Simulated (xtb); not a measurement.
Si(F)2(Me)2 (C2H6F2Si), SMILES C[Si](C)(F)F. All values are semi-empirical tight-binding results from xtb (GFN2-xTB unless named), good for trends rather than for accurate numbers. The structure is a stationary point at GFN2-xTB.

Optimised geometry:

Bonded distances (Å): C1–Si2 1.885, C1–H6 1.086, C1–H7 1.087, C1–H8 1.086, Si2–C3 1.885, Si2–F4 1.609, Si2–F5 1.608, C3–H9 1.087, C3–H10 1.086, C3–H11 1.086. Bond angles (°): Si2–C1–H6 111.6, Si2–C1–H7 110.5, Si2–C1–H8 111.7, H6–C1–H7 107.6, H6–C1–H8 107.6, H7–C1–H8 107.6, C1–Si2–C3 117.3, C1–Si2–F4 109.5, C1–Si2–F5 109.4, C3–Si2–F4 109.5, C3–Si2–F5 109.5, F4–Si2–F5 100.4, Si2–C3–H9 110.5, Si2–C3–H10 111.7, Si2–C3–H11 111.7, H9–C3–H10 107.6, H9–C3–H11 107.6, H10–C3–H11 107.6.
Charge 0, spin multiplicity 1.

Computed properties:
- point group as xtb finds it = C2v
- orbital gap = 7.21 eV
- dipole moment = 2.97 D
- zero-point energy = 49.4 kcal/mol
- G − E(el) at 298.15 K (modified RRHO) = 29.7 kcal/mol
- static polarisability (D4 model) = 62.1 bohr³
- solvation energy, GFN2-xTB/ALPB(water) = -1.4 kcal/mol
- solvation energy, GFN2-xTB/ALPB(octanol) = -2.7 kcal/mol

Computed atomic charges and the Wiberg bond orders between heavy atoms:
charges (e) C1 -0.21, Si2 0.64, C3 -0.21, F4 -0.26, F5 -0.26, H6 0.05, H7 0.06, H8 0.05, H9 0.06, H10 0.05, H11 0.05. Bond orders C1–Si2 0.91, Si2–C3 0.91, Si2–F4 1.07, Si2–F5 1.07.
